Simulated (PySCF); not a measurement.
**Two-component Hartree-Fock for Rn⁷⁵⁺ (radon, charge +75)**

Start: [Ne] 3s1; 3s1/2 filled at m_j = +1/2. Calculated with PySCF 2.14 in an uncontracted even-tempered set (17 s from 29 bohr⁻², ratio 2.4; 14 p from 38 bohr⁻², ratio 2.4; 4 d from 120 bohr⁻², ratio 2.6; 4 f from 180 bohr⁻², ratio 2.6): generalised Hartree-Fock with the X2C-1e Hamiltonian and a Gaussian nucleus; one run each with spin-orbit coupling (SO) switched off, then screened by Boettger's factors.

| spinor shell | electrons | ε, spin-free (eV) | ε, screened SO (eV) | weight of nominal j (screened SO) | rms radius, screened SO (bohr) |
| --- | --- | --- | --- | --- | --- |
| 1s1/2 | 2 | -106295.1 | -106256.9 | 1.000 | 0.0169 |
| 2s1/2 | 2 | -25060.5 | -25051.0 | 1.000 | 0.0672 |
| 2p1/2 | 2 | -22357.7 | -24429.2 | 1.000 | 0.0565 |
| 3s1/2 | 1 | -10299.0 | -10297.2 | 1.000 | 0.161 |

Q: Where does 2p3/2 lie, and what is the 2p spin-orbit splitting (screened SO)?

A: At -21591.4 eV, 2837.8 eV above 2p1/2.

| quantity | spin-free | screened SO |
| --- | --- | --- |
| E (hartree) | -15865.93048 | -15907.03528 |
| M_J | 1/2 | 1/2 |
| ⟨J²⟩ | 0.750 | 0.750 |
| ⟨L²⟩ | 0.000 | 0.069 |
| ⟨S²⟩ | 0.750 | 0.819 |

Each row is a mean over spinors that exchange with the open shell spreads, by up to 21.981 eV (1s1/2).

Breit and QED terms are absent; they matter most for the inner s and p1/2 levels.

Densities and radii are taken from the X2C orbitals without a picture-change correction, which distorts them close to the nucleus.

Without spin-orbit coupling the j labels of p, d and f shells carry no meaning; the spin-free column gives the mean over the occupied spinors of each nl shell.
